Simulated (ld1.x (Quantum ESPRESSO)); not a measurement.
## Configuration tests for boron (ultrasoft)

* Element: B (Z = 5)
* Generator: ld1.x (Quantum ESPRESSO) 7.5
* Type: ultrasoft
* Functional: PW91
* Relativity: scalar-relativistic
* Frozen core: [He]
* Valence charge: 3
* Reference configuration: 2s2 2p0 (charge +1)
* Partial waves: 2s (bound): rcut 1.15, rcutus 1.40 bohr; 2s channel at -0.65 Ry: rcut 1.15, rcutus 1.40 bohr; 2p (bound, empty): rcut 2.20, rcutus 2.50 bohr; 2p channel at 0.2 Ry: rcut 2.20, rcutus 2.50 bohr
* Local potential: all-electron potential smoothed inside 1.05 bohr (lloc = -1)
* Core correction: none
* Augmentation charge: PSQ, radius 1.15 bohr

Energies are relative to the spin-unpolarised reference configuration 2s2 2p0; without spin polarisation the order of configurations can differ from experiment. Not all tests gave a result: test run stopped at test 4 of 7 (negative rho).

Its overlap operator is not positive definite in a basis up to 400 Ry (lowest eigenvalue p -0.32), so the file is unfit for use: the generalised eigenproblem breaks down once the basis is large enough, and its test numbers describe a broken file.

| valence configuration | charge | ΔE all-electron (eV) | error AE − PS (meV) |
| --- | --- | --- | --- |
| 2s2 2p1 | 0 | -8.268 | +77 |
| 2s1 2p0 | +2 | 25.468 | +23 |
| 2s2 2p0.5 | +0.5 | -5.357 | +22 |

ld1.x printed “convergence not achieved” for 1 of the counted tests; its residual had stalled under 1e-8, short of the target of 1e-14.

The ghost test of this file was not conclusive.

Time and hardware: the run behind this needed 1.8 s of wall time on one thread (processor not recorded).
